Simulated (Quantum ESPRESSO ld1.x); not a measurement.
ld1.x (Quantum ESPRESSO 7.5) input

```
 &input
    zed=69.0,
    iswitch=1,
    rel=1,
    dft='REVPBE',
    config='[Xe] 4f10.5 6s2 6p2.5',
    verbosity='high',
    prefix='ld1',
    max_out_wfc=37,
    file_charge='ld1.rho',
 /
```

It prints:

```
     Program LD1 v.7.5 starts

     --------------------------- All-electron run ----------------------------

     scalar relativistic calculation

     atomic number is 69.00
     dft =REVPBE   lsd =0 sic =0 latt =0  beta=0.20 tr2=1.0E-14
     Exchange-correlation= REVPBE
                           (   1   4   4   4   0   0   0)
     mesh =2105 r(mesh) =  99.27497 a.u. xmin = -8.00 dx = 0.00800
     1 Ry =  13.60569312 eV, c = 137.03599908

     n l     nl                  e(Ry)          e(Ha)          e(eV)
     1 0     1S 1( 2.00)   -4360.017607574   -2180.008803787 -59321.0615795
     2 0     2S 1( 2.00)    -737.410002726    -368.705001363 -10032.9742029
     2 1     2P 1( 6.00)    -651.219627753    -325.609813877  -8860.2944109
     3 0     3S 1( 2.00)    -167.554800436     -83.777400218  -2279.6991960
     3 1     3P 1( 6.00)    -141.463562483     -70.731781241  -1924.7098192
     4 0     4S 1( 2.00)     -34.778146799     -17.389073400   -473.1807927
     4 1     4P 1( 6.00)     -26.176481824     -13.088240912   -356.1491787
     3 2     3D 1(10.00)    -109.281351702     -54.640675851  -1486.8485353
     5 0     5S 1( 2.00)      -5.352409009      -2.676204504    -72.8232344
     5 1     5P 1( 6.00)      -3.207874556      -1.603937278    -43.6453568
     4 2     4D 1(10.00)     -14.756706336      -7.378353168   -200.7752179
     4 3     4F 1(10.50)      -2.188440334      -1.094220167    -29.7752476
     6 0     6S 1( 2.00)      -0.620610288      -0.310305144     -8.4438331
     6 1     6P 1( 2.50)      -0.261207081      -0.130603540     -3.5539034

     final scf error:  9.8E-15 reached in  38 iterations

     Etot =  -27133.128740 Ry,  -13566.564370 Ha, -369165.023101 eV

     Ekin =   29497.834161 Ry,   14748.917080 Ha,  401338.479386 eV
     Encl =  -66562.208845 Ry,  -33281.104423 Ha, -905624.987139 eV
     Eh   =   10499.273556 Ry,    5249.636778 Ha,  142849.894017 eV
     Exc  =    -568.027611 Ry,    -284.013806 Ha,   -7728.409366 eV

     normalization and overlap integrals

     s(1S/1S) =  1.000000  <r> =   0.0200  <r2> =    0.0005  r(max) =   0.0126
     s(1S/2S) = -0.027242
     s(1S/3S) = -0.011880
     s(1S/4S) = -0.005762
     s(1S/5S) = -0.002413
     s(1S/6S) = -0.000853
     s(2S/2S) =  1.000000  <r> =   0.0849  <r2> =    0.0085  r(max) =   0.0718
     s(2S/3S) = -0.007521
     s(2S/4S) = -0.003485
     s(2S/5S) = -0.001446
     s(2S/6S) = -0.000511
     s(2P/2P) =  1.000000  <r> =   0.0754  <r2> =    0.0069  r(max) =   0.0588
     s(2P/3P) = -0.006003
     s(2P/4P) = -0.002630
     s(2P/5P) = -0.000992
     s(2P/6P) = -0.000304
     s(3S/3S) =  1.000000  <r> =   0.2210  <r2> =    0.0558  r(max) =   0.2031
     s(3S/4S) = -0.002491
     s(3S/5S) = -0.001001
     s(3S/6S) = -0.000352
     s(3P/3P) =  1.000000  <r> =   0.2203  <r2> =    0.0563  r(max) =   0.1999
     s(3P/4P) = -0.002114
     s(3P/5P) = -0.000773
     s(3P/6P) = -0.000236
     s(4S/4S) =  1.000000  <r> =   0.4964  <r2> =    0.2782  r(max) =   0.4630
     s(4S/5S) = -0.000686
     s(4S/6S) = -0.000238
     s(4P/4P) =  1.000000  <r> =   0.5262  <r2> =    0.3149  r(max) =   0.4857
     s(4P/5P) = -0.000536
     s(4P/6P) = -0.000161
     s(3D/3D) =  1.000000  <r> =   0.1999  <r2> =    0.0469  r(max) =   0.1636
     s(3D/4D) = -0.001527
     s(5S/5S) =  1.000000  <r> =   1.1756  <r2> =    1.5502  r(max) =   1.0638
     s(5S/6S) = -0.000129
     s(5P/5P) =  1.000000  <r> =   1.3568  <r2> =    2.0807  r(max) =   1.1995
     s(5P/6P) = -0.000082
     s(4D/4D) =  1.000000  <r> =   0.5664  <r2> =    0.3719  r(max) =   0.5015
     s(4F/4F) =  1.000000  <r> =   0.7005  <r2> =    0.6206  r(max) =   0.4857
     s(6S/6S) =  1.000000  <r> =   3.1166  <r2> =   10.9222  r(max) =   2.7563
     s(6P/6P) =  1.000000  <r> =   4.0438  <r2> =   18.6134  r(max) =   3.4483

     ------------------------ End of All-electron run ------------------------
```

Run on one thread of a shared host, so times are rough (Intel(R) Xeon(R) Processor @ 2.60GHz): 0.74 s of CPU time, 0.76 s wall, 38 iterations on 2105 mesh points.
